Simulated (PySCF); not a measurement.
Species: trans-Ag(NH3)2(CN)2, C2H6AgN4 (doublet state).
Bonds: Ag1–N2, Ag1–C6, Ag1–N8, Ag1–C12, C6–N7, C12–N13. Hydrogens: H3, H4, H5 on N2; H9, H10, H11 on N8.

Level of theory: PBE0-D3(BJ)/def2-SVP geometry optimisation, gas phase, def2 core potentials past Kr (PySCF 2.14.0).

**Question.** How far are the bound atoms from Ag1?

**Answer.** 4 atoms: C6 2.073 Å, C12 2.073 Å, N8 2.287 Å, N2 2.288 Å. The nearest atom not counted as bound is H4, at 2.80 Å (others tie with it).

**Question.** List the angles at Ag1.

**Answer.** 
| angle | degrees | distance of the outer atoms (Å) |
| --- | --- | --- |
| C6–Ag1–C12 | 179.7 | 4.15 |
| N2–Ag1–N8 | 177.8 | 4.57 |
| N2–Ag1–C6 | 90.1 | 3.09 |
| N2–Ag1–C12 | 90.1 | 3.09 |
| C6–Ag1–N8 | 90.0 | 3.09 |
| N8–Ag1–C12 | 89.8 | 3.08 |

**Question.** What is the shape at Ag1?

**Answer.** Square planar: angles from 89.8° to 179.7°; τ4 = (360° − α − β)/141° = 0.02 with α and β the two widest (0 for a square, 1 for a tetrahedron).

**Question.** What are the other bond lengths?

**Answer.** N2–H3 and 5 like bonds 1.019 Å; C6–N7, C12–N13 1.164 Å.

**Question.** Give some angles away from the centre.

**Answer.** Ag1–C6–N7 179.5°.

**Question.** What are the rotational constants (commonest isotopes, rigid rotor)?

**Answer.** A = 2643, B = 1257, C = 859.7 MHz: an asymmetric top.

Point group: near C2h, missed by 0.16 Å at most; the miss may be what the optimiser left on a soft mode (Cs holds within 0.08 Å). Charge 0, doublet. ⟨S²⟩ = 0.754 (exact for a doublet: 0.75). Not checked by PBE0-D3(BJ)/def2-SVP frequencies.

On one thread, x86-64 server, no GPU, shared host, this took 1.9 min wall. That covers the optimisation of the geometry.

For an open-shell metal species like this, the optimisation's SCF solution wasn't tested for stability and no frequencies at its level were run, so a lower state or another shape may exist.
